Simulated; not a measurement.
Species: the berkelium ion Bk+. Configuration: [Rn] 5f8 7s2 (not the ground configuration). All-electron calculation, scalar-relativistic Kohn-Sham, BLYP, spin-polarised, spherical densities, finite nucleus; open shells are filled with parallel spins first (spin-orbit coupling, left out, can overturn this in heavy ions); Fermi nuclear charge, rms radius 5.82 fm (estimated from 0.836 A^(1/3) + 0.57 fm). Program: a radial shooting solver on a logarithmic mesh with Libxc functionals.

Unscreened Slater integrals over Kohn-Sham orbitals (cm^-1). They are taken over the spin-up orbitals.

| integral | value |
|---|---|
| F0(7s,7s) | 58126 |
| F0(7s,5f) | 73405 |
| G3(7s,5f) | 4222.4 |
| F0(7s,6p) | 70925 |
| G1(7s,6p) | 7362.8 |
| F0(5f,5f) | 172090 |
| F2(5f,5f) | 85170 |
| F4(5f,5f) | 55489 |
| F6(5f,5f) | 40695 |
| F0(5f,6p) | 136710 |
| F2(5f,6p) | 60364 |
| G2(5f,6p) | 39571 |
| G4(5f,6p) | 29215 |
| F0(6p,6p) | 121020 |
| F2(6p,6p) | 66075 |

Derived for the open shells (J is the average intra-shell exchange parameter used in DFT+U). 5f: F4/F2 = 0.652, F6/F2 = 0.478, J = (286 F2 + 195 F4 + 250 F6)/6435 = 7048 cm^-1.

Timing: the calculation behind this took 0.48 s of wall time on one thread (processor not recorded).
